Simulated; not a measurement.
The cluster Ta₂C₂. The state is a singlet with charge 0. Geometry PBE-D4/def2-TZVP; atoms count from 1.

```xyz
4

Ta    0.1466   -0.3314   -1.2381
Ta   -0.1868   -0.1615    1.2662
C     1.3710    0.1468    0.1726
C    -1.3307    0.3461   -0.2007
```

In the def2 sets Ta takes a core potential; there is no spin–orbit coupling. The restricted singlet is unstable: a solution with broken spin symmetry lies lower. At PBE0-D4/def2-TZVP a triplet of charge 0 lies 0.23 eV below the restricted singlet, each at its own geometry. The structure comes from a short search, and lower isomers may exist.

**Question.** Estimate the Mulliken populations from the PBE0/def2-TZVP orbitals of the program.

**Answer.** 
| atom | charge (e) | d electrons |
| --- | --- | --- |
| Ta1 | 0.41 | 3.38 |
| Ta2 | 0.41 | 3.38 |
| C3 | -0.41 | – |
| C4 | -0.41 | – |
Mulliken values depend strongly on the basis.

**Question.** And the Mayer bond orders between heavy atoms (over 0.3)?

**Answer.** Ta1–Ta2 2.20 (2.53 Å); Ta1–C3 1.75 (1.93 Å); Ta1–C4 1.75 (1.93 Å); Ta2–C3 1.75 (1.93 Å); Ta2–C4 1.75 (1.93 Å).
